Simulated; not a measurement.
Reaction (redistribution): `C[N](C)[Cd][SH]` + `O[Si]S` → `[SH][Cd][SH]` + `CN(C)[Si]O`

Computed with an electronic-structure code on PBE0-D4/def2-TZVP structures; ΔE is electronic, products minus reactants. CBS: MP2 limit from def2 TZ/QZ plus the TZ coupled-cluster correction, frozen cores. This one scheme is used for every species. Functionals use def2-TZVPP. Elements past krypton have def2 core potentials. For Cd outer-core shells are correlated without core-valence functions, which leaves a few kJ/mol of doubt a bond. Each species was taken in one conformer, which may not be the lowest.

`C[N](C)[Cd][SH]`:

```xyz
12

C     0.026   -0.450    1.520
N    -0.245    0.013    0.185
C    -1.414   -0.614   -0.373
Cd    1.233    0.673   -0.996
S     2.896    1.590   -2.340
H     0.892    0.059    1.951
H     0.215   -1.536    1.581
H    -0.831   -0.242    2.180
H    -2.295   -0.409    0.254
H    -1.331   -1.712   -0.451
H    -1.635   -0.229   -1.372
H     2.488    2.856   -2.139
```

`O[Si]S`:

Z-matrix (Å, degrees):
```
O
Si 1 1.646
H 1 0.960 2 123.1
S 2 2.176 1 104.3 3 -0.0
H 4 1.346 2 99.8 1 -0.0
```

`[SH][Cd][SH]`:

```xyz
5

S     1.829    1.242   -0.844
Cd   -0.088    0.327    0.127
S    -2.014   -0.550    1.113
H     2.618    0.241   -0.418
H    -2.345   -1.261    0.022
```

`CN(C)[Si]O`:

Z-matrix (Å, degrees):
```
C
N 1 1.440
H 1 1.097 2 111.2
H 1 1.092 2 111.8 3 -119.9
H 1 1.097 2 111.3 3 119.9
C 2 1.447 1 112.5 3 -59.2
Si 2 1.727 1 130.3 3 120.8
H 6 1.094 2 109.9 1 180.0
H 6 1.097 2 111.4 1 -60.3
H 6 1.097 2 111.4 1 60.2
O 7 1.655 2 104.7 1 0.4
H 11 0.960 7 122.8 2 0.7
```

```csv
level,ΔE (kJ/mol)
PBE0-D4,-129.4
SCS-MP2/def2-TZVPP,-126.7
```

**Question.** What does CCSD(T)/CBS give? (Best estimate.)

**Answer.** Computed: -131.5 kJ/mol. The listed levels differ from it by 2.1, 4.8 kJ/mol.

Largest T1 diagnostic among the species: 0.015.

From PBE to PBE0 (25 % exact exchange), in def2-TZVPP and without D4, ΔE moves by −10.8 kJ/mol. In def2-TZVPP, CCSD(T) changes the Hartree–Fock value by +21.6 kJ/mol (the triples alone add +3.3 kJ/mol) and MP2 changes it by +21.3 kJ/mol.

CCSD(T)/CBS has its own doubt, a few kJ/mol and more with outer-core shells, so smaller differences from it don't rank the levels.

Wall-clock times of runs on species here (5 to 12 atoms): PBE0-D4/def2-TZVPP single point (4 runs), 1.6 to 3.3 s each on 2 to 4 threads, plus one NVIDIA H100 GPU for one of the runs; PBE0-D4/def2-TZVP relaxation (4 runs), 13 to 35 s each on 2 to 4 threads, plus one NVIDIA H100 GPU for one of the runs; CCSD(T)/def2-TZVPP single point (4 runs), 10 to 73 s each on 2 to 4 threads, plus one NVIDIA H100 GPU for one of the runs; PBE0-D4/def2-TZVP vibrational analysis (3 runs), 56 to 86 s each on 2 to 4 threads. They ran on AMD EPYC 7R13 or Intel Xeon 6975P-C (where recorded). Some hosts and some GPUs were shared, and the program was a development build.
